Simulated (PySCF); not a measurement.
## Heavy-atom effects in `CC#[N]->[Hf]([F])([F])([F])([F])<-[N]#CC`, C₄H₆F₄HfN₂

Geometry (Å), atoms numbered from 1 in this order:
```xyz
17

Hf    0.030    0.006    0.003
N    -0.003   -0.006    2.367
C     0.004   -0.012    3.518
C     0.017   -0.018    4.964
H     0.542    0.875    5.331
H     0.543   -0.915    5.323
H    -1.012   -0.021    5.349
N    -0.012    0.006   -2.360
C    -0.035    0.007   -3.511
C    -0.060    0.011   -4.957
H    -0.681   -0.820   -5.320
H     0.962   -0.109   -5.342
H    -0.474    0.963   -5.319
F     1.912    0.019    0.520
F    -1.868    0.002    0.456
F     0.045    1.896   -0.481
F     0.063   -1.884   -0.479
```

[PySCF 2.14 with density-fitted X2C routines: GIAO shieldings; PBE0/pcSseg-1 (x2c-TZVPall-2c with s functions decontracted on Hf), gas phase, finite nuclei, structure from PBE0-D3(BJ)/def2-SVP]

Equivalent atoms are averaged.

Isotropic shieldings, spin-free X2C:
```json
{"atoms": "Hf1", "σ (ppm)": "5319"}
{"atoms": "F14/F15/F16/F17", "σ (ppm)": "100.3"}
{"atoms": "N2/N8", "σ (ppm)": "10.7"}
{"atoms": "C3/C9", "σ (ppm)": "63.1"}
{"atoms": "C4/C10", "σ (ppm)": "183.0"}
{"atoms": "H5/H6/H7/H11/H12/H13", "σ (ppm)": "29.09"}
```

Question: Give the shieldings of the two-component calculation and the changes.

Answer: 
| atoms | place against the nearest atom past Zn | spin change | σ, full (ppm) |
| --- | --- | --- | --- |
| Hf1 | itself | +3170 | 8489 |
| F14/F15/F16/F17 | bonded | -3.4 | 96.8 |
| N2/N8 | bonded | -6.9 | 3.7 |
| C3/C9 | 2 bonds away | -0.5 | 62.5 |
| C4/C10 | 3 bonds away | +0.5 | 183.5 |
| H5/H6/H7/H11/H12/H13 | 4 bonds away | +0.03 | 29.13 |

Spin change: spin–orbit X2C less spin-free X2C; at a heavy nucleus it also holds the spin-dependent field terms, which shield all compounds of the element alike (a few ppm at F already). Among H and C the largest spin change is at C3/C9 (2 bonds away): deshielded by 0.5 ppm, so its chemical shift rises against a spin-free estimate.

Question: How much does spin–orbit coupling lower the total energy, and what happens to the HOMO–LUMO gap?

Answer: With screened-nuclear spin–orbit coupling the energy falls by 267.2 eV, nearly all of it in the cores of the heavy atoms; the gap stays at 8.46 eV.

Of two timed runs behind this (inputs of 17 atoms), the shorter needed 5.2 min of wall time and the longer 20 min, on one thread of Arm Neoverse V2. The hosts were shared with other jobs, which can slow a run.
